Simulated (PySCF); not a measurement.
C₆H₇, charge +1, singlet, at a GFN2-xTB geometry (a state made from the parent by changing its charge); HF/6-31G, IEF-PCM(toluene) run with PySCF.

The PySCF input:
```python
from pyscf import gto, scf, solvent

mol = gto.Mole()
mol.atom = '''
    C     0.532105   -1.139035    0.280622
    C    -0.725240   -1.298757    0.378932
    C    -1.341501   -0.044721   -0.330517
    C    -0.515958    1.219280   -0.064959
    C     0.960373    1.014786   -0.153887
    C     1.512174   -0.208121    0.041774
    H    -1.367501   -2.069333    0.756534
    H    -1.423142   -0.252049   -1.401037
    H    -2.346224    0.047630    0.085044
    H    -0.824398    1.992855   -0.771278
    H    -0.721804    1.604511    0.943569
    H     1.595399    1.847908   -0.422472
    H     2.555956   -0.432116   -0.102151
'''
mol.basis = '6-31g'
mol.charge = 1
mol.spin = 0
mol.verbose = 3
mol.build()

mf = scf.RHF(mol)
mf = mf.PCM()
mf.with_solvent.method = 'IEF-PCM'
mf.with_solvent.eps = 2.3741
mf.kernel()
mf.analyze()
```

### Question
Predict the main parts of the log of this PySCF run.

### Answer

```
WARN: PCM is an experimental feature. It is still in testing.
Features and APIs may be changed in the future.

converged SCF energy = -230.866996843055
**** MO energy ****
MO #1   energy= -11.4677670507591  occ= 2
MO #2   energy= -11.3914375563477  occ= 2
MO #3   energy= -11.3859891245768  occ= 2
MO #4   energy= -11.3635565814826  occ= 2
MO #5   energy= -11.3626553537018  occ= 2
MO #6   energy= -11.334255031559   occ= 2
MO #7   energy= -1.30497961861743  occ= 2
MO #8   energy= -1.17169159708351  occ= 2
MO #9   energy= -1.13438188013661  occ= 2
MO #10  energy= -0.975840796053473 occ= 2
MO #11  energy= -0.931541986087329 occ= 2
MO #12  energy= -0.823232733866032 occ= 2
MO #13  energy= -0.777762930930802 occ= 2
MO #14  energy= -0.746222649412287 occ= 2
MO #15  energy= -0.714329969995289 occ= 2
MO #16  energy= -0.682348380377214 occ= 2
MO #17  energy= -0.631570359325508 occ= 2
MO #18  energy= -0.62020251649883  occ= 2
MO #19  energy= -0.594672355067882 occ= 2
MO #20  energy= -0.588075451654614 occ= 2
MO #21  energy= -0.437022819834869 occ= 2
MO #22  energy= -0.0771649333836295 occ= 0
MO #23  energy= 0.000224666582708366 occ= 0
MO #24  energy= 0.133565400097806  occ= 0
MO #25  energy= 0.16939765314269   occ= 0
MO #26  energy= 0.191604584823281  occ= 0
MO #27  energy= 0.211443240513708  occ= 0
MO #28  energy= 0.21406717493613   occ= 0
MO #29  energy= 0.229970604860056  occ= 0
 ** Mulliken atomic charges  **
charge of    0C =      0.34991
charge of    1C =     -0.07829
charge of    2C =     -0.12228
charge of    3C =     -0.19078
charge of    4C =      0.04971
charge of    5C =     -0.18604
charge of    6H =      0.21774
charge of    7H =      0.14698
charge of    8H =      0.15907
charge of    9H =      0.14930
charge of   10H =      0.14287
charge of   11H =      0.17219
charge of   12H =      0.18963

WARN: System has nonzero charge 1; the dipole moment is origin-dependent.
Location of origin: [0. 0. 0.]

Dipole moment(X, Y, Z, Debye): -0.24874, -0.97646,  0.38380
```
